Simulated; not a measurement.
A set of 12 reactions (isomerisation), with CCSD(T)/CBS values in kJ/mol:

| reaction | ΔE |
| --- | --- |
| `CBCC(O)=S` → `C=COB(C)S` | -192.6 |
| `C=C=CCO` → `C1=COCC1` | -94.9 |
| `C=CN[SiH2]C` → `CC(C)[Si]N` | 27.1 |
| `C[C]1(F)[NH][AlH]1` → `N/C=[CH]/[AlH][F]` | -272.1 |
| `C=C=CCO` → `CC#COC` | 65.9 |
| `C=C([SiH3])OC` → `C1C[SiH2]CO1` | -71.7 |
| `OC1(F)C=N[SiH2]1` → `O[SiH]1C=C(F)N1` | -224.6 |
| `[SiH3]C1BO1` → `B1OC[SiH2]1` | -30.2 |
| `O=C(O)C[SiH3]` → `O/C=C/[SiH2]O` | -41.4 |
| `FCOC[SiH3]` → `C[SiH](O)CF` | -231.1 |
| `C[SiH2]C(F)Br` → `FCC([SiH3])Br` | 25.7 |
| `[OH][GeH]([OH])[O][SiH3]` → `O[SiH2][O][GeH2][OH]` | -60.6 |

Computed with an electronic-structure code on PBE0-D4/def2-TZVP structures; ΔE is electronic, products minus reactants. CBS: MP2 limit from def2 TZ/QZ plus the TZ coupled-cluster correction, frozen cores. Double bonds are as drawn, so ΔE can hold a change between cis and trans. Functionals use def2-TZVPP. B3LYP here is the variant with VWN-RPA as its local correlation; programs differ in this. For Br, Ge outer-core shells are correlated without core-valence functions, which leaves a few kJ/mol of doubt a bond. Scalar relativity is left out up to krypton. Each species was taken in one conformer, which may not be the lowest.

(1) Give the mean, mean absolute and largest difference (level minus CCSD(T)/CBS, kJ/mol) for: PBE0-D4, ωB97X-V, ωB97M-V, B2PLYP, r2SCAN, B3LYP, MP2/def2-TZVPP, SCS-MP2/def2-TZVPP, CCSD/def2-TZVPP, CCSD(T)/def2-TZVPP, MP2/def2-QZVPP, HF/CBS(def2), MP2/CBS(def2), CCSD/CBS(def2). (An estimate is asked.)

The largest T1 diagnostic in the set is 0.016, for `B1OC[SiH2]1` (customary mark 0.02).

CCSD(T)/CBS is a level of theory with its own doubt, and the functionals carry their triple-zeta basis error, so these figures describe this set and don't rank the functionals.

Results:

(1) The program gave:
```csv
level,mean,mean absolute,largest
PBE0-D4,2.4,6.9,16.0
ωB97X-V,3.7,8.3,20.2
ωB97M-V,2.1,4.0,11.0
B2PLYP,2.9,5.6,11.5
r2SCAN,5.0,6.6,15.9
B3LYP,6.0,8.4,16.7
MP2/def2-TZVPP,-2.6,5.4,-13.0
SCS-MP2/def2-TZVPP,0.1,4.9,-13.8
CCSD/def2-TZVPP,0.2,3.3,6.8
CCSD(T)/def2-TZVPP,1.6,3.2,9.0
MP2/def2-QZVPP,-3.7,6.0,-16.6
HF/CBS(def2),0.9,13.8,-41.0
MP2/CBS(def2),-4.2,6.7,-18.1
CCSD/CBS(def2),-1.4,1.8,-4.8
```

Wall-clock times of runs on species here (9 to 14 atoms): PBE0-D4/def2-TZVPP single point (23 runs), 1.7 to 9 s each on 2 to 4 threads, plus one NVIDIA H100 GPU for one of the runs; B97M-V/def2-TZVPP single point (9 runs), 5.5 to 13 s each on 2 to 4 threads; PBE0-D4/def2-TZVP relaxation (23 runs), 14 s to 2.3 min each on 2 to 4 threads, plus one NVIDIA H100 GPU for 5 of the runs; PBE0-D4/def2-TZVP vibrational analysis (9 runs), 92 s to 3.3 min each on 2 to 4 threads. They ran on various AMD EPYC, Arm Neoverse and Intel Xeon processors (where recorded). Some hosts and some GPUs were shared, and the program was a development build.
